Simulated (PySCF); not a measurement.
**Cm⁹⁰⁺ (curium, charge +90): Hartree-Fock from Schrödinger to Dirac-Coulomb-Breit**

Occupied: 1s1/2, 2s1/2, 2p1/2. Hartree-Fock calculated with PySCF 2.14 in an uncontracted even-tempered set (15 s from 30 bohr⁻², ratio 2.7; 13 p from 37 bohr⁻², ratio 2.7), Gaussian nucleus throughout. NR is non-relativistic, sf-X2C the spin-free one-electron X2C Hamiltonian, X2C adds the bare one-electron spin-orbit term, X2C-SNSO screens it by Boettger's factors, DC is four-component Dirac-Coulomb, and the Gaunt and Breit terms are added at first order (total energies over the DC spinors, levels after relaxing the spinors in that mean field). QED terms are absent. Levels marked empty are virtual spinors of this ion.

```tsv
level (eV)	X2C	X2C-SNSO
1s1/2	-140817.0	-140823.6
2s1/2	-35100.0	-35102.0
2p1/2	-34766.3	-34657.6
2p3/2 (empty)	-29137.6	-29163.0
3s1/2 (empty)	-14542.4	-14542.8
```

Task: Where do the four-component calculations put these levels?

Result: 1s1/2: DC -141001.3, DC+Gaunt -140493.9, DC+Breit -140509.9; 2s1/2: DC -35131.5, DC+Gaunt -35073.5, DC+Breit -35078.9; 2p1/2: DC -34698.3, DC+Gaunt -34580.7, DC+Breit -34591.6; 2p3/2 (empty): DC -29170.1, DC+Gaunt -29122.2, DC+Breit -29133.3; 3s1/2 (empty): DC -14550.5, DC+Gaunt -14534.4, DC+Breit -14536.8 (eV).

```json
{"Hamiltonian": "X2C", "E (hartree)": "-15897.1339", "E − E(DC) (hartree)": "5.4019", "CPU seconds": "0.19"}
{"Hamiltonian": "X2C-SNSO", "E (hartree)": "-15889.0499", "E − E(DC) (hartree)": "13.4859", "CPU seconds": "0.19"}
{"Hamiltonian": "DC", "E (hartree)": "-15902.5358", "E − E(DC) (hartree)": "0.0000", "CPU seconds": "8.4"}
{"Hamiltonian": "DC+Gaunt", "E (hartree)": "-15876.8485", "E − E(DC) (hartree)": "25.6873", "CPU seconds": "14"}
{"Hamiltonian": "DC+Breit", "E (hartree)": "-15878.0823", "E − E(DC) (hartree)": "24.4535", "CPU seconds": "38"}
```

Weight of the small component: 1s1/2 0.141, 2s1/2 0.0351, 2p1/2 0.0350, 2p3/2 0.0295, 3s1/2 0.0145.

Koopmans' value for the highest occupied level at DC+Breit: 34591.6 eV, against an ionisation energy of 34600 ± 300 eV (theoretical estimate listed by NIST; NIST Atomic Spectra Database, ionization energies); the former lacks relaxation, correlation, QED and recoil.

The whole ladder took 63 s of wall time on 1 thread of Neoverse-V1 (shared host), launched as `OMP_NUM_THREADS=1 python relrun2.py TASK.json OUT` (a driver that calls PySCF for each Hamiltonian).
